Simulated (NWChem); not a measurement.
Molecule: C₂H₄CuF; SMILES of its parts C=C.[F][Cu]

```xyz
8

Cu    -0.0518     0.2905     0.0000
F      0.0818     2.0390     0.0000
C     -0.8830    -1.5480     0.0000
C      0.4877    -1.6547     0.0000
H     -1.4581    -1.6174     0.9299
H     -1.4581    -1.6174    -0.9299
H      1.0451    -1.8107    -0.9302
H      1.0451    -1.8107     0.9302
```
Atoms are numbered in this order, from 1.

Computed with NWChem. Pople sets run with spherical d functions. Coordinates come from a PBE0/def2-SVP optimisation. GIAO values for the isolated, static molecule; σ is the absolute isotropic shielding, δ = σ(reference) − σ with the isolated reference molecule computed at the same levels (13C: tetramethylsilane, 19F: trichlorofluoromethane, 1H: tetramethylsilane).

For level Hartree-Fock/6-31G*:

```
Quantity     Result
-----------  ------
σ Cu1 (ppm)  1284.5
δ F2 (ppm)   -156.7
δ C3 (ppm)     94.0
```

Problem. Estimate the same quantities for level KT2/pcSseg-1.

Solution. The σ Cu1 (ppm) comes out as 656.0. The δ F2 (ppm) is -100.2 and the δ C3 (ppm) is 87.8.
